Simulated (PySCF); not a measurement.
# Effect of structural changes

Method: TDDFT wB97X-D/def2-SVPD circular dichroism and optical rotation, one conformer, gas phase (PySCF 2.14.0). Geometry: GFN2-xTB.

Each molecule in one low-energy conformer. The parent is C[Si](O)(O)[C@@H]1C[C@H]1F.

The molecule is flexible and this is one conformer; a measurement averages over conformers.

**Question.** How does the specific rotation at 589.3 nm (origin-invariant length gauge) change along this series?
- C[Si](O)(O)[C@@H]1C[C@H]1F (base)
- C[Si](O)(O)[C@@H]1C[C@@H]1F (diastereomer)

**Answer.** 
| molecule | [α]589 (deg dm⁻¹ (g/mL)⁻¹) | S1 (eV) | R(S1), velocity form (10⁻⁴⁰ esu² cm²) |
| --- | --- | --- | --- |
| C[Si](O)(O)[C@@H]1C[C@H]1F | +5.5 | 7.43 | +30.7 |
| C[Si](O)(O)[C@@H]1C[C@@H]1F | +12.5 | 7.80 | -10.4 |

The specific rotation at 589.3 nm (origin-invariant length gauge) is lowest for C[Si](O)(O)[C@@H]1C[C@H]1F and highest for C[Si](O)(O)[C@@H]1C[C@@H]1F.

Cost: of two timed runs behind this (inputs of 17 atoms), the shorter needed 3 min of wall time and the longer 3.4 min, on one thread of Arm Neoverse V1. The hosts were shared, so the times are rough.
